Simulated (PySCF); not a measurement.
PySCF input (MN15/def2-TZVPD):

```python
from pyscf import gto, scf, dft

mol = gto.M(
    atom='''
    Al    0.00014859   -0.10214327    0.06835206
    C    -0.00216366    1.48733853   -0.99529469
    H    -0.73084970    2.18583221   -0.57908772
    H    -0.27443525    1.22291216   -2.01903874
    H     0.99752483    1.92570497   -0.97157135
    F     0.00209004   -1.43673534    0.96143213
    ''',
    basis='def2-tzvpd',
    charge=1,
    spin=0,
    verbose=4,
)

mf = dft.RKS(mol, xc='mn15').density_fit(auxbasis='def2-universal-jkfit')
mf.grids.level = 4
mf.conv_tol = 1e-9
mf.max_cycle = 100
mf.max_memory = 1500
mf.kernel()
if not mf.converged:
    mf = mf.newton()
    mf.kernel(mf.make_rdm1())
mf.analyze()
```

Output:

```
PySCF version 2.14.0

[INPUT] verbose = 4
[INPUT] num. atoms = 6
[INPUT] num. electrons = 30
[INPUT] charge = 1
[INPUT] spin (= nelec alpha-beta = 2S) = 0
[INPUT] symmetry False subgroup None
[INPUT] Mole.unit = angstrom
[INPUT] Symbol           X                Y                Z      unit          X                Y                Z       unit  Magmom
[INPUT]  1 Al     0.000148590000  -0.102143270000   0.068352060000 AA    0.000280794405  -0.193022805768   0.129166673450 Bohr   0.0
[INPUT]  2 C     -0.002163660000   1.487338530000  -0.995294690000 AA   -0.004088724827   2.810662476213  -1.880834377334 Bohr   0.0
[INPUT]  3 H     -0.730849700000   2.185832210000  -0.579087720000 AA   -1.381105771221   4.130624231153  -1.094317192899 Bohr   0.0
[INPUT]  4 H     -0.274435250000   1.222912160000  -2.019038740000 AA   -0.518607461427   2.310969056800  -3.815430253487 Bohr   0.0
[INPUT]  5 H      0.997524830000   1.925704970000  -0.971571350000 AA    1.885048731153   3.639054990014  -1.836003761974 Bohr   0.0
[INPUT]  6 F      0.002090040000  -1.436735340000   0.961432130000 AA    0.003949603189  -2.715036306084   1.816843413057 Bohr   0.0

nuclear repulsion = 89.7334001575812
number of shells = 57
number of NR pGTOs = 209
number of NR cGTOs = 147
basis = def2-tzvpd
ecp = {}

******** <class 'pyscf.df.df_jk.DFRKS'> ********
method = DFRKS
initial guess = minao
damping factor = 0
level_shift factor = 0
DIIS = <class 'pyscf.scf.diis.CDIIS'>
diis_start_cycle = 1
diis_space = 8
diis_damp = 0
SCF conv_tol = 1e-09
SCF conv_tol_grad = None
SCF max_cycles = 100
direct_scf = False
XC library pyscf.dft.libxc version 7.1.2
    S. Lehtola, C. Steigemann, M. J. T. Oliveira, and M. A. L. Marques,  SoftwareX 7, 1–5 (2018)
XC functionals = mn15
    H. S. Yu, X. He, S. L. Li, and D. G. Truhlar,  Chem. Sci. 7, 5032–5051 (2016)
    H. S. Yu, X. He, S. L. Li, and D. G. Truhlar,  Chem. Sci. 7, 5032–5051 (2016)
radial grids:
    Treutler-Ahlrichs [JCP 102, 346 (1995); DOI:10.1063/1.469408] (M4) radial grids

becke partition: Becke, JCP 88, 2547 (1988); DOI:10.1063/1.454033
pruning grids: <function nwchem_prune>
grids dens level: 4
symmetrized grids: False
atomic radii adjust function: <function treutler_atomic_radii_adjust>
small_rho_cutoff = 0
Set gradient conv threshold to 3.16228e-05
Initial guess from minao.
tot grids = 133264
******** <class 'pyscf.df.df.DF'> ********
auxbasis = def2-universal-jkfit
init E= -382.036238982933
  HOMO = -0.384459871533494  LUMO = -0.125163763586443  gap/eV = 7.05581
cycle= 1 E= -381.71173241029  delta_E= 0.325  |g|= 0.686  |ddm|= 2.42
  HOMO = -0.56396988659381  LUMO = -0.281984748809372  gap/eV = 7.67321
[...]
cycle= 9 E= -381.80135075803  delta_E= -9.66e-10  |g|= 7.18e-06  |ddm|= 0.000194
  HOMO = -0.614244258407311  LUMO = -0.2750468412862  gap/eV = 9.23003
Extra cycle  E= -381.801350758037  delta_E= -7.33e-12  |g|= 4.1e-06  |ddm|= 2.64e-05
converged SCF energy = -381.801350758037
**** SCF Summaries ****
Total Energy =                        -381.801350758037358
Nuclear Repulsion Energy =              89.733400157581229
One-electron Energy =                 -700.508659009720077
Two-electron Energy =                  228.973908094101517
Two-electron Coulomb Energy =          264.215126761555382
DFT Exchange-Correlation Energy =      -35.241218667453865
HOMO-LUMO gap [eV] =                     9.230031854269509
**** MO energy ****
MO #1   energy= -55.5577617137699  occ= 2
MO #2   energy= -24.4919935786693  occ= 2
MO #3   energy= -10.2710612661155  occ= 2
MO #4   energy= -4.36615076133926  occ= 2
MO #5   energy= -3.05265771722116  occ= 2
MO #6   energy= -3.05265769051961  occ= 2
MO #7   energy= -3.04086724137929  occ= 2
MO #8   energy= -1.42511629360728  occ= 2
MO #9   energy= -0.967702485935241 occ= 2
MO #10  energy= -0.753555150035328 occ= 2
MO #11  energy= -0.705688694580818 occ= 2
MO #12  energy= -0.705688513634014 occ= 2
MO #13  energy= -0.676567155628743 occ= 2
MO #14  energy= -0.676567077511962 occ= 2
MO #15  energy= -0.614244258407311 occ= 2
MO #16  energy= -0.2750468412862   occ= 0
MO #17  energy= -0.229458879635503 occ= 0
MO #18  energy= -0.229458839575324 occ= 0
MO #19  energy= -0.0948559264834301 occ= 0
MO #20  energy= -0.0734654471562466 occ= 0
MO #21  energy= -0.0734654417559681 occ= 0
MO #22  energy= -0.0608431290240735 occ= 0
MO #23  energy= -0.0350971799614282 occ= 0
MO #24  energy= -0.0350970111375122 occ= 0
MO #25  energy= -0.0136094538631468 occ= 0
MO #26  energy= -0.00560740590498923 occ= 0
MO #27  energy= -0.00560734465311191 occ= 0
MO #28  energy= 0.0181224468932719 occ= 0
MO #29  energy= 0.0312726831200889 occ= 0
MO #30  energy= 0.0312726950168859 occ= 0
MO #31  energy= 0.0589921642635145 occ= 0
MO #32  energy= 0.0701930606159753 occ= 0
MO #33  energy= 0.0701933799891743 occ= 0
MO #34  energy= 0.0849356717064707 occ= 0
MO #35  energy= 0.0849358685833361 occ= 0
MO #36  energy= 0.108132031061065  occ= 0
MO #37  energy= 0.120542894383706  occ= 0
MO #38  energy= 0.120542923813202  occ= 0
MO #39  energy= 0.138796284192739  occ= 0
MO #40  energy= 0.143833756776316  occ= 0
MO #41  energy= 0.143833849697602  occ= 0
MO #42  energy= 0.155878249842891  occ= 0
MO #43  energy= 0.177375546871304  occ= 0
MO #44  energy= 0.177376094345413  occ= 0
MO #45  energy= 0.181001123397695  occ= 0
MO #46  energy= 0.20498384293771   occ= 0
MO #47  energy= 0.231839821980747  occ= 0
MO #48  energy= 0.246958922669277  occ= 0
MO #49  energy= 0.24695933046506   occ= 0
MO #50  energy= 0.264727870146431  occ= 0
MO #51  energy= 0.264729035084692  occ= 0
MO #52  energy= 0.291927239291492  occ= 0
MO #53  energy= 0.29862796514962   occ= 0
MO #54  energy= 0.356143798063757  occ= 0
MO #55  energy= 0.356143902479025  occ= 0
MO #56  energy= 0.368744654366847  occ= 0
MO #57  energy= 0.368744694404634  occ= 0
MO #58  energy= 0.386881762243218  occ= 0
MO #59  energy= 0.470030904897589  occ= 0
MO #60  energy= 0.4700311863911    occ= 0
MO #61  energy= 0.504438518796209  occ= 0
MO #62  energy= 0.524019397756629  occ= 0
MO #63  energy= 0.539417724434017  occ= 0
MO #64  energy= 0.539418322988849  occ= 0
MO #65  energy= 0.556244323446621  occ= 0
MO #66  energy= 0.566943960062749  occ= 0
MO #67  energy= 0.566943968355507  occ= 0
MO #68  energy= 0.5783696799413    occ= 0
MO #69  energy= 0.600074498224069  occ= 0
MO #70  energy= 0.611815626729137  occ= 0
MO #71  energy= 0.611815792688962  occ= 0
MO #72  energy= 0.638139095391372  occ= 0
MO #73  energy= 0.638139179253641  occ= 0
MO #74  energy= 0.656353528324109  occ= 0
MO #75  energy= 0.733068126131344  occ= 0
MO #76  energy= 0.733068254549453  occ= 0
MO #77  energy= 0.758553352137602  occ= 0
MO #78  energy= 0.758553722224082  occ= 0
MO #79  energy= 0.792877409422457  occ= 0
MO #80  energy= 0.924160262072057  occ= 0
MO #81  energy= 0.924160548735141  occ= 0
MO #82  energy= 0.953285271945423  occ= 0
MO #83  energy= 0.972069605251647  occ= 0
MO #84  energy= 0.972069885652787  occ= 0
MO #85  energy= 1.08858774382039   occ= 0
MO #86  energy= 1.13486857918195   occ= 0
MO #87  energy= 1.15813753638289   occ= 0
MO #88  energy= 1.15813802397933   occ= 0
MO #89  energy= 1.36916953651787   occ= 0
MO #90  energy= 1.4052884501652    occ= 0
MO #91  energy= 1.58453251748765   occ= 0
MO #92  energy= 1.58453522005978   occ= 0
MO #93  energy= 1.59237451248504   occ= 0
MO #94  energy= 1.74728518879507   occ= 0
MO #95  energy= 1.74728550946535   occ= 0
MO #96  energy= 1.74980587170752   occ= 0
MO #97  energy= 1.91649732219583   occ= 0
MO #98  energy= 1.95163436337688   occ= 0
MO #99  energy= 1.95163465918071   occ= 0
MO #100 energy= 2.08013346821148   occ= 0
MO #101 energy= 2.08013844307638   occ= 0
MO #102 energy= 2.14263377607364   occ= 0
MO #103 energy= 2.14263500040147   occ= 0
MO #104 energy= 2.14809763676934   occ= 0
MO #105 energy= 2.22286241100159   occ= 0
MO #106 energy= 2.22286318460018   occ= 0
MO #107 energy= 2.42859948397961   occ= 0
```
